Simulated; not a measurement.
Ra2+, configuration [Rn] (the NIST ground configuration).

Calculated with a radial shooting solver on a logarithmic mesh with Libxc functionals: Dirac Kohn-Sham, exchange-only PBE, spin-unpolarised, spherical densities, finite nucleus; Fermi nuclear charge, rms radius 5.7211 fm.

Energy parts (eV):
part                   energy
total              -681177.06
kinetic             815218.47
electron-nucleus  -1740554.06
Hartree             256018.11
exchange            -11859.58

Orbitals (lengths in bohr, moments of r in powers of bohr):
| orbital | occ. | eigenvalue (eV) | <r^2> | small-component weight |
|---|---|---|---|---|
| 1s1/2 | 2 | -103912.7 | 0.0002965 | 1.15e-01 |
| 2s1/2 | 2 | -19087.96 | 0.004399 | 2.68e-02 |
| 2p1/2 | 2 | -18393.29 | 0.003056 | 2.70e-02 |
| 2p3/2 | 4 | -15318.20 | 0.004227 | 2.32e-02 |
| 3s1/2 | 2 | -4741.998 | 0.02844 | 9.14e-03 |
| 3p1/2 | 2 | -4423.520 | 0.02565 | 9.10e-03 |
| 3p3/2 | 4 | -3723.581 | 0.03185 | 8.00e-03 |
| 3d3/2 | 4 | -3205.760 | 0.02404 | 7.89e-03 |
| 3d5/2 | 6 | -3060.577 | 0.02571 | 7.60e-03 |
| 4s1/2 | 2 | -1171.031 | 0.1336 | 3.25e-03 |
| 4p1/2 | 2 | -1029.007 | 0.1340 | 3.16e-03 |
| 4p3/2 | 4 | -850.8115 | 0.1629 | 2.73e-03 |
| 4d3/2 | 4 | -620.8411 | 0.1647 | 2.52e-03 |
| 4d5/2 | 6 | -587.7353 | 0.1742 | 2.42e-03 |
| 4f5/2 | 6 | -286.6928 | 0.1749 | 2.07e-03 |
| 4f7/2 | 8 | -278.4623 | 0.1799 | 2.03e-03 |
| 5s1/2 | 2 | -252.0019 | 0.6003 | 9.83e-04 |
| 5p1/2 | 2 | -199.1048 | 0.6631 | 8.93e-04 |
| 5p3/2 | 4 | -160.0018 | 0.8107 | 7.53e-04 |
| 5d3/2 | 4 | -83.0741 | 1.093 | 5.66e-04 |
| 5d5/2 | 6 | -77.5255 | 1.164 | 5.36e-04 |
| 6s1/2 | 2 | -45.7036 | 3.140 | 2.17e-04 |
| 6p1/2 | 2 | -31.6728 | 4.088 | 1.67e-04 |
| 6p3/2 | 4 | -25.9586 | 5.209 | 1.31e-04 |

The highest occupied level is 6p3/2 at -25.959 eV. The electron density at the nucleus is 4.434e+06 e/bohr^3. Summed over all electrons, <r^2> = 58.32 bohr^2, which gives a Langevin (diamagnetic) susceptibility term of -46.2 x 10^-6 cm^3/mol. The density falls to 0.001 e/bohr^3 at r = 3.97 bohr. For comparison, the ionisation energy in NIST's Atomic Spectra Database is 31 eV (theoretical). In exact Kohn-Sham theory the highest level is minus the ionisation energy, but local and semilocal functionals leave it too shallow, through self-interaction and a potential that decays too fast; potentials with the right tail come closer.

Cost: the calculation behind this needed 0.16 s of wall time on one thread (processor not recorded).
